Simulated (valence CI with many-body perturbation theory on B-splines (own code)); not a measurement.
# E1 transitions of Fr LXXXIII

Method: valence CI with perturbative core correlation (CI+MBPT): three valence electrons over a frozen Dirac-Fock core [He], a basis of 11 s, 11 p, 9 d, 7 f, 5 g, 2 h, 1 i functions for each j, with the one-electron correlation potential Σ1 (screened to all orders), the two-electron term Σ2, the three-electron term Σ3, Breit, model QED; selected single and double excitations, second order for the rest (own B-spline code, finite nucleus).

No measured spectrum was set against this ion. As an estimate, large intervals hold to a few tenths of a per cent, small ones and those within an open d or f shell to about a per cent.

Lines 1 to 50 of 295 in falling wavelength, among levels below 1535.7 Ry, chosen from the strongest by gf and those to the six lowest levels. Wavelengths and rates use the calculated energies. Electric multipoles are in the length gauge, E1 and E2 with the static RPA response of the core. Weak lines are less certain than strong ones. Lines between different terms over intervals too small for the method are left out, as are lines whose strength nearly cancels. The highest levels of a list are the least certain.

Levels are named by their leading jj configuration (3d3/2^4 stands for four electrons in 3d with j = 3/2), which in mixed levels can hold well under half, so a name can repeat and another be missing. Letters in brackets count levels of one name in rising energy.

| λ vac (Å) | Upper | Lower | A (s⁻¹) | S (a.u.) |
| --- | --- | --- | --- | --- |
| 47.89 | (2s 2p1/2 2p3/2) J=3/2 [a] | (2s^2 2p3/2) J=3/2 | 1.99e+09 | 4.31e-04 |
| 42.20 | (2p1/2^2 3d5/2) J=5/2 | (2p1/2^2 3p3/2) J=3/2 | 1.66e+11 | 3.70e-02 |
| 42.08 | (2s 2p3/2 3d5/2) J=7/2 [a] | (2s 2p3/2 3p3/2) J=5/2 [a] | 1.09e+11 | 3.20e-02 |
| 41.80 | (2s 2p3/2 3d5/2) J=9/2 | (2s 2p3/2 3p3/2) J=7/2 | 1.53e+11 | 5.50e-02 |
| 41.79 | (2p1/2 2p3/2 3d5/2) J=7/2 [b] | (2p1/2 2p3/2 3p3/2) J=5/2 [b] | 8.98e+10 | 2.59e-02 |
| 41.72 | (2p1/2 2p3/2 3d5/2) J=7/2 [a] | (2p1/2 2p3/2 3p3/2) J=5/2 [a] | 1.54e+11 | 4.40e-02 |
| 41.47 | (2s 2p1/2 3d5/2) J=5/2 [a] | (2s 2p1/2 3p3/2) J=3/2 [a] | 1.54e+11 | 3.26e-02 |
| 41.20 | (2p1/2 2p3/2 3d5/2) J=9/2 | (2p1/2 2p3/2 3p3/2) J=7/2 | 1.31e+11 | 4.51e-02 |
| 41.10 | (2s 2p1/2 3d5/2) J=7/2 | (2s 2p1/2 3p3/2) J=5/2 | 1.11e+11 | 3.03e-02 |
| 41.06 | (2s 2p1/2 2p3/2) J=5/2 | (2s^2 2p3/2) J=3/2 | 1.27e+10 | 2.60e-03 |
| 41.00 | (2s 2p3/2 3d5/2) J=5/2 [b] | (2s 2p3/2 3p3/2) J=3/2 [b] | 1.49e+11 | 3.05e-02 |
| 40.73 | (2s 2p1/2 3d5/2) J=5/2 [b] | (2s 2p1/2 3p3/2) J=3/2 [b] | 1.40e+11 | 2.81e-02 |
| 40.55 | (2s 2p3/2 3d5/2) J=7/2 [b] | (2s 2p3/2 3p3/2) J=5/2 [b] | 1.82e+11 | 4.78e-02 |
| 40.29 | (2s^2 3d5/2) J=5/2 | (2s^2 3p3/2) J=3/2 | 1.83e+11 | 3.55e-02 |
| 34.03 | (2s 2p1/2^2) J=1/2 | (2s^2 2p1/2) J=1/2 | 4.06e+10 | 1.58e-03 |
| 33.14 | (2p1/2^2 2p3/2) J=3/2 | (2s 2p1/2 2p3/2) J=1/2 | 1.99e+10 | 1.43e-03 |
| 31.24 | (2s 2p1/2 2p3/2) J=1/2 | (2s^2 2p3/2) J=3/2 | 2.80e+10 | 8.44e-04 |
| 31.18 | (2s 2p1/2 2p3/2) J=3/2 [b] | (2s^2 2p3/2) J=3/2 | 2.02e+10 | 1.21e-03 |
| 26.43 | (2p1/2^2 2p3/2) J=3/2 | (2s 2p1/2 2p3/2) J=5/2 | 1.12e+11 | 4.08e-03 |
| 24.21 | (2p1/2^2 2p3/2) J=3/2 | (2s 2p1/2 2p3/2) J=3/2 [a] | 2.77e+10 | 7.77e-04 |
| 13.05 | (2p1/2 2p3/2 3d3/2) J=5/2 [b] | (2p1/2 2p3/2 3p1/2) J=3/2 [b] | 2.51e+12 | 1.65e-02 |
| 13.00 | (2s 2p1/2 3d3/2) J=3/2 [b] | (2s 2p1/2 3p1/2) J=1/2 [b] | 2.39e+12 | 1.04e-02 |
| 12.97 | (2p1/2 2p3/2 3d3/2) J=3/2 [b] | (2p1/2 2p3/2 3p1/2) J=3/2 [b] | 2.67e+12 | 1.15e-02 |
| 12.94 | (2s 2p1/2 3d3/2) J=1/2 | (2s 2p1/2 3p1/2) J=1/2 [b] | 3.45e+12 | 7.39e-03 |
| 12.65 | (2s 2p3/2 3d3/2) J=5/2 [a] | (2s 2p3/2 3p1/2) J=3/2 [a] | 2.09e+12 | 1.25e-02 |
| 12.65 | (2s 2p3/2 3d3/2) J=5/2 [a] | (2s 2p3/2 3p1/2) J=5/2 | 2.40e+12 | 1.44e-02 |
| 12.62 | (2s 2p3/2 3d3/2) J=3/2 [b] | (2s 2p3/2 3p1/2) J=3/2 [b] | 1.87e+12 | 7.44e-03 |
| 12.61 | (2s 2p3/2 3d3/2) J=3/2 [b] | (2s 2p3/2 3p1/2) J=1/2 | 2.42e+12 | 9.57e-03 |
| 12.57 | (2s 2p3/2 3d3/2) J=5/2 [b] | (2s 2p3/2 3p1/2) J=3/2 [b] | 4.58e+12 | 2.69e-02 |
| 12.55 | (2s 2p3/2 3d3/2) J=3/2 [a] | (2s 2p3/2 3p1/2) J=3/2 [a] | 3.66e+12 | 1.43e-02 |
| 12.53 | (2s^2 3d3/2) J=3/2 | (2s^2 3p1/2) J=1/2 | 4.45e+12 | 1.73e-02 |
| 12.52 | (2s 2p3/2 3d3/2) J=7/2 | (2s 2p3/2 3p1/2) J=5/2 | 4.50e+12 | 3.49e-02 |
| 12.52 | (2p1/2^2 3d3/2) J=3/2 | (2p1/2^2 3p1/2) J=1/2 | 4.58e+12 | 1.77e-02 |
| 12.50 | (2p1/2 2p3/2 3d3/2) J=5/2 [a] | (2p1/2 2p3/2 3p1/2) J=3/2 [a] | 3.62e+12 | 2.09e-02 |
| 12.48 | (2s 2p1/2 3d3/2) J=3/2 [a] | (2s 2p1/2 3p1/2) J=1/2 [a] | 4.40e+12 | 1.69e-02 |
| 12.45 | (2s 2p3/2 3d3/2) J=1/2 [a] | (2s 2p3/2 3p1/2) J=3/2 [a] | 4.82e+12 | 9.18e-03 |
| 12.45 | (2p1/2 2p3/2 3d3/2) J=7/2 | (2p1/2 2p3/2 3p1/2) J=5/2 | 4.65e+12 | 3.54e-02 |
| 12.44 | (2p1/2 2p3/2 3p3/2) J=3/2 [a] | (2p1/2 2p3/2 3s) J=3/2 [b] | 3.16e+12 | 1.20e-02 |
| 12.44 | (2s 2p1/2 3d3/2) J=5/2 | (2s 2p1/2 3p1/2) J=3/2 | 4.56e+12 | 2.60e-02 |
| 12.43 | (2p1/2 2p3/2 3d3/2) J=3/2 [a] | (2p1/2 2p3/2 3p1/2) J=1/2 | 2.59e+12 | 9.80e-03 |
| 12.40 | (2s 2p3/2 3p3/2) J=3/2 [a] | (2s 2p3/2 3s) J=3/2 [a] | 5.46e+12 | 2.06e-02 |
| 12.39 | (2s 2p3/2 3d3/2) J=1/2 [b] | (2s 2p3/2 3p1/2) J=1/2 | 4.07e+12 | 7.66e-03 |
| 12.36 | (2s 2p1/2 3p3/2) J=3/2 [b] | (2s 2p1/2 3s) J=1/2 [b] | 3.73e+12 | 1.39e-02 |
| 12.33 | (2p1/2 2p3/2 3p3/2) J=7/2 | (2p1/2 2p3/2 3s) J=5/2 | 6.28e+12 | 4.65e-02 |
| 12.31 | (2p1/2 2p3/2 3d3/2) J=1/2 [a] | (2p1/2 2p3/2 3p1/2) J=1/2 | 4.25e+12 | 7.82e-03 |
| 12.31 | (2s 2p1/2 3p3/2) J=1/2 | (2s 2p1/2 3s) J=1/2 [b] | 5.83e+12 | 1.07e-02 |
| 12.28 | (2p1/2 2p3/2 3p3/2) J=5/2 [a] | (2p1/2 2p3/2 3s) J=3/2 [a] | 6.86e+12 | 3.76e-02 |
| 12.27 | (2s 2p3/2 3p3/2) J=5/2 [b] | (2s 2p3/2 3s) J=3/2 [b] | 6.70e+12 | 3.66e-02 |
| 12.21 | (2p1/2 2p3/2 3d3/2) J=5/2 [b] | (2p1/2 2p3/2 3p1/2) J=5/2 | 1.65e+12 | 8.91e-03 |
| 12.19 | (2s 2p1/2 3d3/2) J=3/2 [b] | (2s 2p1/2 3p1/2) J=3/2 | 2.10e+12 | 7.51e-03 |

Cost: the run behind this took 78 s on one thread of Intel Xeon 6975P-C (Granite Rapids). The host was shared with other jobs, which can slow a run.
